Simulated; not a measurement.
Basis sets compared for trans-MoCpMe(CO)2(P(NMe2)3) (C₁₄H₂₆MoN₃O₂P). Total charge 0; singlet. Geometry r2SCAN-D4/def2-SVP. The program on 4 threads of AMD EPYC 7R13 on a shared host and a share (37 GiB) of an NVIDIA H100 80GB HBM3; times are rough, and most runs start from earlier orbitals.

```csv
atom,x (Å),y (Å),z (Å)
C1,-2.750,0.756,0.610
C2,-2.543,0.677,-0.806
C3,-2.454,2.003,-1.320
C4,-2.570,2.899,-0.225
C5,-2.752,2.138,0.971
C6,0.106,3.741,0.697
C7,0.852,2.083,-1.022
C8,0.253,-0.401,-2.844
C9,1.075,-2.487,-1.934
C10,2.933,0.303,0.705
C11,2.554,-2.065,0.924
C12,-1.501,-2.587,0.144
C13,-0.427,-1.850,2.181
C14,0.241,1.445,1.910
Mo15,-0.618,1.616,0.177
N16,0.408,-1.225,-1.661
N17,1.960,-0.772,0.633
N18,-0.367,-1.904,0.732
O19,1.685,2.417,-1.767
O20,0.702,1.382,2.981
P21,0.408,-0.580,-0.067
H22,-2.914,-0.082,1.287
H23,-2.506,-0.239,-1.398
H24,-2.313,2.284,-2.364
H25,-2.523,3.986,-0.286
H26,-2.896,2.542,1.973
H27,-0.006,4.408,-0.171
H28,1.151,3.794,1.035
H29,-0.537,4.102,1.514
H30,-0.320,0.504,-2.607
H31,1.222,-0.087,-3.279
H32,-0.299,-0.967,-3.618
H33,0.571,-3.000,-2.773
H34,2.139,-2.350,-2.215
H35,1.027,-3.149,-1.061
H36,3.436,0.281,1.689
H37,2.447,1.279,0.599
H38,3.710,0.209,-0.081
H39,1.789,-2.850,0.938
H40,3.033,-2.034,1.921
H41,3.336,-2.340,0.188
H42,-1.493,-3.651,0.445
H43,-2.474,-2.164,0.470
H44,-1.453,-2.538,-0.952
H45,-1.325,-1.311,2.549
H46,-0.457,-2.875,2.591
H47,0.457,-1.339,2.585
```

In the def2 sets Mo takes a core potential; there is no spin–orbit coupling. Single mean-field runs in def2-SVP, def2-TZVP are fitted with def2-universal-jkfit.

Binding counts from free atoms (C triplet, Mo septet, N quartet, O triplet, P quartet, H doublet) in the same basis, without a counterpoise term.

| level | functions | energy (Eh) | HOMO (eV) | LUMO (eV) | binding per atom (eV) | wall time |
| --- | --- | --- | --- | --- | --- | --- |
| PBE-D4/def2-SVP | 445 | -1271.6023 | -4.37 | -1.15 | 4.52 | 2.7 s |
| PBE0-D4/def2-SVP | 445 | -1271.6543 | -5.42 | -0.32 | 4.40 | 2.5 s |

(1) Estimate the rows for PBE-D4/def2-TZVP (with forces), PBE0-D4/def2-TZVP.

## Answers

(1) 
| level | functions | energy (Eh) | HOMO (eV) | LUMO (eV) | binding per atom (eV) | wall time |
| --- | --- | --- | --- | --- | --- | --- |
| PBE-D4/def2-TZVP (with forces) | 822 | -1272.7037 | -4.50 | -1.29 | 4.47 | 5.5 s |
| PBE0-D4/def2-TZVP | 822 | -1272.7423 | -5.49 | -0.41 | 4.36 | 5 s |
